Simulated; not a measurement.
One start relaxed at several levels (unnamed code in def2-TZVP; r2SCAN unrestricted, B3LYP (VWN5) unrestricted, PBE0 unrestricted): SiBr2, multiplicity 1.

```xyz
3

Si     0.0078     0.0232     0.9613
Br     0.9632    -1.4535    -0.4903
Br    -0.9710     1.4303    -0.4710
```
Charge 0, spin multiplicity 1.

Bonds are judged by distance (1.2 times the sum of covalent radii, 1.32 for bridging hydrogen, 1.5 where pieces are held stiffly; atoms across a flat four-ring of two O, N, S or halogen bridges, and doubly bridged s-block atoms, are not joined).

```tsv
level	first stationary point	lowering from it (kcal/mol)	final structure	point group	Br–Si bonds (Å)	lowest mode (cm⁻¹)	rough cost (core-s, shared machine)
r2SCAN	minimum	0.0	same bonds, bent, 102°	C2v	2.257	123	90
B3LYP (VWN5)	minimum	0.0	same bonds, bent, 103°	C2v	2.272	118	70
PBE0	minimum	0.0	same bonds, bent, 102°	C2v	2.249	123	40
```

No other multiplicity that converged ends lower. At the end point <S²> = 0.00.
